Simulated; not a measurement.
C28H12CoN4⁻, that is Co tetraethynylporphyrin with one electron more. The state is a triplet with charge -1. Geometry PBE-D4/def2-SVP, that of the neutral doublet; atoms count from 1.

```tsv
atom	x (Å)	y (Å)	z (Å)
C1	0.559	-5.058	3.373
C2	0.445	-4.043	2.693
C3	0.315	-2.861	1.903
C4	0.989	-1.698	2.314
C5	1.807	-1.651	3.498
C6	2.297	-0.377	3.579
C7	1.770	0.335	2.443
N8	0.964	-0.476	1.663
C9	2.061	1.687	2.194
C10	2.917	2.383	3.100
C11	3.654	2.977	3.879
C12	1.542	2.379	1.086
C13	1.835	3.766	0.829
C14	1.167	4.096	-0.318
C15	0.477	2.905	-0.744
N16	0.706	1.847	0.119
C17	-0.320	2.863	-1.902
C18	-0.451	4.047	-2.688
C19	-0.563	5.064	-3.364
C20	-0.990	1.699	-2.315
C21	-1.806	1.651	-3.501
C22	-2.292	0.375	-3.585
C23	-1.767	-0.336	-2.447
N24	-0.964	0.477	-1.664
C25	-2.058	-1.688	-2.197
C26	-2.912	-2.386	-3.104
C27	-3.646	-2.987	-3.881
C28	-1.542	-2.378	-1.087
C29	-1.838	-3.765	-0.828
C30	-1.173	-4.093	0.321
C31	-0.481	-2.903	0.746
N32	-0.708	-1.846	-0.119
H33	0.660	-5.952	3.972
H34	1.971	-2.501	4.168
H35	2.959	0.066	4.331
H36	4.302	3.501	4.568
H37	2.476	4.388	1.461
H38	1.129	5.053	-0.849
H39	-0.661	5.960	-3.960
H40	-1.970	2.501	-4.171
H41	-2.950	-0.068	-4.339
H42	-4.294	-3.516	-4.566
H43	-2.478	-4.387	-1.462
H44	-1.138	-5.050	0.853
Co45	-0.001	0.000	0.000
```

Single mean-field runs in def2-SVP are fitted with def2-universal-jkfit.

(1) Estimate the Mulliken populations of the heavy atoms from the PBE0/def2-SVP orbitals of the program.

(2) Where does the spin sit?

(3) And the Mayer bond orders between heavy atoms (over 0.3)?

Results:

(1) 
```json
{"atom": "C1", "charge (e)": "-0.54", "spin (α − β)": "0.15", "d electrons": "–"}
{"atom": "C2", "charge (e)": "0.33", "spin (α − β)": "-0.09", "d electrons": "–"}
{"atom": "C3", "charge (e)": "-0.07", "spin (α − β)": "0.27", "d electrons": "–"}
{"atom": "C4", "charge (e)": "0.13", "spin (α − β)": "-0.07", "d electrons": "–"}
{"atom": "C5", "charge (e)": "-0.04", "spin (α − β)": "0.12", "d electrons": "–"}
{"atom": "C6", "charge (e)": "-0.03", "spin (α − β)": "-0.06", "d electrons": "–"}
{"atom": "C7", "charge (e)": "0.11", "spin (α − β)": "0.12", "d electrons": "–"}
{"atom": "N8", "charge (e)": "-0.40", "spin (α − β)": "0.00", "d electrons": "–"}
{"atom": "C9", "charge (e)": "-0.03", "spin (α − β)": "-0.09", "d electrons": "–"}
{"atom": "C10", "charge (e)": "0.34", "spin (α − β)": "0.03", "d electrons": "–"}
{"atom": "C11", "charge (e)": "-0.50", "spin (α − β)": "-0.04", "d electrons": "–"}
{"atom": "C12", "charge (e)": "0.11", "spin (α − β)": "0.12", "d electrons": "–"}
{"atom": "C13", "charge (e)": "-0.03", "spin (α − β)": "-0.06", "d electrons": "–"}
{"atom": "C14", "charge (e)": "-0.04", "spin (α − β)": "0.12", "d electrons": "–"}
{"atom": "C15", "charge (e)": "0.13", "spin (α − β)": "-0.07", "d electrons": "–"}
{"atom": "N16", "charge (e)": "-0.40", "spin (α − β)": "0.00", "d electrons": "–"}
{"atom": "C17", "charge (e)": "-0.07", "spin (α − β)": "0.27", "d electrons": "–"}
{"atom": "C18", "charge (e)": "0.33", "spin (α − β)": "-0.09", "d electrons": "–"}
{"atom": "C19", "charge (e)": "-0.54", "spin (α − β)": "0.15", "d electrons": "–"}
{"atom": "C20", "charge (e)": "0.13", "spin (α − β)": "-0.07", "d electrons": "–"}
{"atom": "C21", "charge (e)": "-0.04", "spin (α − β)": "0.12", "d electrons": "–"}
{"atom": "C22", "charge (e)": "-0.03", "spin (α − β)": "-0.06", "d electrons": "–"}
{"atom": "C23", "charge (e)": "0.11", "spin (α − β)": "0.12", "d electrons": "–"}
{"atom": "N24", "charge (e)": "-0.40", "spin (α − β)": "0.00", "d electrons": "–"}
{"atom": "C25", "charge (e)": "-0.03", "spin (α − β)": "-0.09", "d electrons": "–"}
{"atom": "C26", "charge (e)": "0.34", "spin (α − β)": "0.03", "d electrons": "–"}
{"atom": "C27", "charge (e)": "-0.50", "spin (α − β)": "-0.04", "d electrons": "–"}
{"atom": "C28", "charge (e)": "0.11", "spin (α − β)": "0.12", "d electrons": "–"}
{"atom": "C29", "charge (e)": "-0.03", "spin (α − β)": "-0.06", "d electrons": "–"}
{"atom": "C30", "charge (e)": "-0.04", "spin (α − β)": "0.12", "d electrons": "–"}
{"atom": "C31", "charge (e)": "0.13", "spin (α − β)": "-0.07", "d electrons": "–"}
{"atom": "N32", "charge (e)": "-0.40", "spin (α − β)": "0.00", "d electrons": "–"}
{"atom": "Co45", "charge (e)": "0.75", "spin (α − β)": "1.13", "d electrons": "7.40"}
```
Mulliken values depend strongly on the basis.

(2) Summed by element: C 0.88, N 0.01, H -0.03, Co 1.13, of 2 unpaired in all. Largest on single atoms: Co45 1.13, C17 0.27, C3 0.27.

(3) N8–Co45 0.57 (1.98 Å); N16–Co45 0.57 (1.98 Å); N24–Co45 0.57 (1.98 Å); N32–Co45 0.57 (1.98 Å); C1–C2 2.38 (1.23 Å); C2–C3 1.04 (1.43 Å); C3–C4 1.24 (1.41 Å); C3–C31 1.24 (1.41 Å); C4–C5 1.21 (1.44 Å); C4–N8 1.28 (1.38 Å); C5–C6 1.47 (1.37 Å); C6–C7 1.21 (1.44 Å); C7–N8 1.21 (1.38 Å); C7–C9 1.28 (1.41 Å); C9–C10 1.01 (1.43 Å); C9–C12 1.28 (1.41 Å); C10–C11 2.42 (1.23 Å); C12–C13 1.21 (1.44 Å); C12–N16 1.21 (1.38 Å); C13–C14 1.47 (1.37 Å); C14–C15 1.21 (1.44 Å); C15–N16 1.28 (1.38 Å); C15–C17 1.24 (1.41 Å); C17–C18 1.04 (1.43 Å); C17–C20 1.24 (1.41 Å); C18–C19 2.38 (1.23 Å); C20–C21 1.21 (1.44 Å); C20–N24 1.28 (1.38 Å); C21–C22 1.47 (1.37 Å); C22–C23 1.21 (1.44 Å); C23–N24 1.21 (1.38 Å); C23–C25 1.28 (1.41 Å); C25–C26 1.01 (1.43 Å); C25–C28 1.28 (1.41 Å); C26–C27 2.42 (1.23 Å); C28–C29 1.21 (1.44 Å); C28–N32 1.21 (1.38 Å); C29–C30 1.47 (1.37 Å); C30–C31 1.21 (1.44 Å); C31–N32 1.28 (1.38 Å).
